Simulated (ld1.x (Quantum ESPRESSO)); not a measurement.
**Logarithmic derivatives: Ra, TM**

```
Element                 : Ra
Generator               : ld1.x (Quantum ESPRESSO) 7.5
Type                    : norm-conserving Troullier–Martins (Kleinman–Bylander form)
Functional              : LDA (PZ)
Relativity              : scalar-relativistic
Frozen core             : [Rn]
Valence charge          : 2
Reference configuration : 6d0 7s2 7p0
Partial waves           : 7s (bound): rc 3.50 bohr; 7p (bound, empty): rc 3.80 bohr; 6d (bound, empty): rc 4.20 bohr
Local potential         : the d channel
Core correction         : Bessel-smoothed model core inside 3.25 bohr
```

The phase is arctan(r·u′/u) with u = r·R(r), unwrapped; energies in Ry, scanned from -2 to 5 Ry. A pole is an energy at which the radial function vanishes at the test radius. The pseudo phase is shifted by a multiple of π to meet the all-electron one at the reference energy, and phase errors are pseudo minus all-electron; the curves can meet again beyond the range given. Levels narrower than the energy grid can be missing from the lists of poles.

Task: For each channel, where are the poles, and over which energies does the pseudopotential scatter like the atom?

Result:

```tsv
channel	radius (bohr)	reference energy (Ry)	poles, all-electron	poles, pseudo	unbroken range about the reference energy with phases within 0.05 rad	phase error 1 Ry above the reference energy (rad)
s	4.56	-0.25	0.42, 3.52	-0.39, 0.45, 2.84	-0.3 to 1.5	+0.010
p	4.56	-0.08	-1.20, 1.18, 4.56	0.07, 1.92	-1.0 to 0.0	-3.004
d	4.56	-0.11	0.20, 2.50	0.20, 2.39	below 1.0	-0.026
```

Note: ghost state, extra bound levels that the all-electron valence spectrum of the same l lacks: s at -5.4 eV. A true bound ghost makes a file unfit for plane-wave use.

Phases in the s channel:

```tsv
E (Ry)	all-electron	pseudo
-2.00	1.395	4.534
-1.76	1.379	4.518
-1.52	1.357	4.496
-1.28	1.327	4.464
-1.04	1.280	4.415
-0.80	1.193	4.324
-0.56	0.977	4.088
-0.32	0.014	0.031
-0.08	-1.186	-1.177
0.16	-1.457	-1.447
0.40	-1.566	-1.556
0.64	-1.635	-1.626
0.88	-1.698	-1.688
1.12	-1.773	-1.766
1.36	-1.901	-1.911
1.60	-2.237	-2.424
1.84	-3.482	-4.028
2.08	-4.276	-4.463
2.32	-4.485	-4.593
2.56	-4.575	-4.659
2.80	-4.627	-4.705
3.04	-4.662	-4.745
3.28	-4.690	-4.789
3.52	-4.713	-4.849
3.76	-4.734	-4.965
4.00	-4.755	-5.394
4.24	-4.778	-7.163
4.48	-4.805	-7.596
4.72	-4.842	-7.709
4.96	-4.900	-7.762
```

Cost: the calculation behind this took 1.9 s of wall time on one thread (processor not recorded).
